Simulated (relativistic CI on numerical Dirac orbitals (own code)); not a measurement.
# Electric-dipole lines of No XCII

Calculated at this level of theory: Dirac-Coulomb-Breit CI, KLI orbitals optimised for each configuration, model QED (radiative potential, 1s self-energy scaled to tabulated hydrogen-like ionisation energies), unscaled Slater integrals (own radial code, finite nucleus).

CI space (outside the closed core [Ne]): 3s, 3p, 3d, 4s, 4p, 4d, 4f, 5s, 5p, 5d, 5f, 5g, 6s, 6p, 6d. Levels of other configurations are missing.

| λ vac (nm) | Lower | Upper | A (s⁻¹) | log gf | S velocity/length |
| --- | --- | --- | --- | --- | --- |
| 0.14150 | 3d 2D_3/2 [4] | 5f 2F°_5/2 [18] | 3.55e+14 | -0.19 | 1.00 |
| 0.14706 | 3d 2D_5/2 [5] | 5f 2F°_7/2 [19] | 3.45e+14 | -0.05 | 1.00 |
| 0.19512 | 3p 2P°_3/2 [3] | 4d 2D_5/2 [10] | 4.92e+14 | 0.23 | 0.99 |
| 0.20238 | 3d 2D_3/2 [4] | 4f 2F°_5/2 [11] | 9.97e+14 | 0.56 | 1.00 |
| 0.21270 | 3d 2D_5/2 [5] | 4f 2F°_7/2 [12] | 1.01e+15 | 0.74 | 1.00 |
| 0.42400 | 4p 2P°_3/2 [8] | 5d 2D_5/2 [17] | 9.64e+13 | 0.19 | 1.00 |
| 0.43592 | 4d 2D_3/2 [9] | 5f 2F°_5/2 [18] | 1.75e+14 | 0.47 | 1.00 |
| 0.45555 | 4d 2D_5/2 [10] | 5f 2F°_7/2 [19] | 1.85e+14 | 0.66 | 1.00 |
| 0.46347 | 4f 2F°_5/2 [11] | 5g 2G_7/2 [20] | 3.02e+14 | 0.89 | 1.00 |
| 0.47211 | 4f 2F°_7/2 [12] | 5g 2G_9/2 [21] | 3.05e+14 | 1.01 | 1.00 |
| 0.52513 | 4p 2P°_3/2 [8] | 5s 2S_1/2 [13] | 9.42e+13 | -0.11 | 1.00 |
| 0.58601 | 3p 2P°_1/2 [2] | 3d 2D_3/2 [4] | 3.49e+13 | -0.14 | 1.02 |
| 0.58748 | 3s 2S_1/2 [1] | 3p 2P°_3/2 [3] | 4.75e+13 | -0.01 | 1.00 |
| 0.78517 | 5p 2P°_3/2 [15] | 6d 2D_5/2 [26] | 2.76e+13 | 0.18 | 0.99 |
| 1.4396 | 4s 2S_1/2 [6] | 4p 2P°_3/2 [8] | 1.12e+13 | 0.14 | 1.01 |
| 1.4487 | 4p 2P°_1/2 [7] | 4d 2D_3/2 [9] | 9.88e+12 | 0.09 | 1.01 |
| 2.8820 | 5s 2S_1/2 [13] | 5p 2P°_3/2 [15] | 3.59e+12 | 0.25 | 1.01 |
| 2.9047 | 5p 2P°_1/2 [14] | 5d 2D_3/2 [16] | 3.36e+12 | 0.23 | 1.01 |
| 5.0729 | 6s 2S_1/2 [22] | 6p 2P°_3/2 [24] | 1.41e+12 | 0.34 | 1.02 |
| 5.1132 | 6p 2P°_1/2 [23] | 6d 2D_3/2 [25] | 1.35e+12 | 0.33 | 1.02 |

Terms are leading LS components. Brackets give the number of a level in order of energy, since labels repeat. The list gives strong lines, with weight on those to low levels. Levels whose partners in the same complex of configurations lie outside the list can be far off, and so can their lines. Rates are taken at the computed energies, electric ones in the length gauge. A velocity-to-length ratio far from 1 marks an uncertain rate.

At this charge energies of transitions that change n are usually good to better than 1 %, and those within a shell (Δn = 0) to a few per cent.

Run time: the calculation behind this took 0.41 s of wall time on one thread (processor not recorded).
